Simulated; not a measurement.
Values are calculated unless marked as measured or tabulated.
Species: the rubidium ion Rb4+. Configuration: [Ar] 3d10 4s2 4p3. Code: a radial shooting solver on a logarithmic mesh with Libxc functionals. Model: Dirac Kohn-Sham, LDA (Slater exchange, Perdew-Wang correlation), spin-unpolarised, spherical densities, point nucleus; open shells are shared between the two j in proportion to 2j + 1.

Radial electron density D(r) = 4 pi r^2 rho(r):

r (bohr)  D(r) (e/bohr)
0.00156           1.205
0.001787          1.540
0.002031          1.935
0.002327          2.460
0.002666          3.117
0.003055          3.935
0.0035            4.948
0.004009          6.191
0.004557          7.608
0.005221          9.412
0.005981          11.56
0.006853          14.09
0.007851          17.01
0.008995          20.31
0.01022           23.74
0.01171           27.66
0.01342           31.72
0.01537           35.74
0.01761           39.49
0.02018           42.67
0.02293           44.88
0.02628           46.18
0.0301            46.26
0.03449           45.16
0.03951           43.18
0.04491           41.01
0.05145           39.10
0.05895           38.40
0.06753           39.51
0.07737           42.57
0.08864           47.03
0.1007            51.42
0.1154            54.74
0.1322            55.21
0.1515            52.18
0.1736            46.25
0.1989            39.31
0.226             34.06
0.259             31.67
0.2967            32.88
0.3399            36.14
0.3894            38.80
0.4426            38.61
0.5071            34.72
0.5809            27.93
0.6656            20.24
0.7625            13.65
0.8736            9.231
0.9929            6.989
1.138             5.867
1.303             5.134
1.493             4.228
1.711             3.078
1.96              1.916
2.228             1.044
2.552            0.4523
2.924            0.1577
3.35            0.04319
3.838          0.009022
4.397          0.001390
4.997         0.0001748

D(r) has 3 maxima, at r = 0.0282, 0.126, 0.412 bohr, and minima at 0.0585, 0.263 bohr, inside which lie 2.08, 11.05 electrons.

Timing: the run behind this needed 0.16 s on one thread (processor not recorded).
